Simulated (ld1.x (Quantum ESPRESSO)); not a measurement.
LDA (PZ) ultrasoft dataset for neodymium, fully relativistic all-electron reference.

```json
{
  "Element": "Nd (Z = 60)",
  "Generator": "ld1.x (Quantum ESPRESSO) 7.5",
  "Type": "ultrasoft",
  "Functional": "LDA (PZ)",
  "Relativity": "fully relativistic",
  "Frozen core": "[Kr] 4d10",
  "Valence charge": "14",
  "Reference configuration": "4f3.5 5s2 5p6 5d0.5 6s2 6p0",
  "Partial waves": "5s (bound): rcut 1.85, rcutus 2.00 bohr; 6s (bound): rcut 1.85, rcutus 2.00 bohr; 5p (bound): rcut 2.25, rcutus 2.45 bohr; 6p (bound, empty): rcut 2.25, rcutus 2.45 bohr; 5d (bound): rcut 2.10, rcutus 2.85 bohr; 5d channel at 1.3 Ry: rcut 2.10, rcutus 2.85 bohr; 4f (bound): rcut 0.65, rcutus 0.75 bohr; 4f channel at 3.15 Ry: rcut 0.65, rcutus 0.75 bohr",
  "Local potential": "all-electron potential smoothed inside 1.40 bohr (lloc = -1)",
  "Core correction": "a·sin(br)/r model core inside 0.35 bohr",
  "Augmentation charge": "PSQ, inside the norm-conserving radii"
}
```

Open shells are filled in proportion to 2j + 1 (rel_dist='average').

All-electron outer shells of the reference configuration (LDA (PZ), scalar-relativistic, ld1.x):

```csv
shell,level (eV),outermost node (bohr),outermost maximum (bohr)
4p,-228.64,0.32,0.59
4d,-119.61,0.29,0.62
5s,-42.16,0.72,1.31
5p,-23.43,0.77,1.48
4f,-4.36,–,0.66
6s,-3.84,1.75,3.64
5d,-2.55,0.88,2.18
6p,-1.35,2.10,4.92
```

Results:

```json
{
  "Configuration tests": "test run stopped at test 1 of 7 (negative rho)",
  "Lowest eigenvalue of the overlap operator": "-0.14 (p1/2 channel); it is negative, so in a basis up to 400 Ry S is not positive definite and the file is unfit for use",
  "Density cutoff estimated by the generator": "1294 Ry"
}
```

A Bessel basis up to 400 Ry misses an occupied level by 0.05 Ry, so cutoffs and ghosts were not judged. Its overlap operator is not positive definite in a basis up to 400 Ry (lowest eigenvalue p1/2 -0.14, p3/2 -0.05, d3/2 -0.09), so the file is unfit for use: the generalised eigenproblem breaks down once the basis is large enough, and its test numbers describe a broken file.

Generation and tests took about 2.9 s on one core of a shared server CPU.
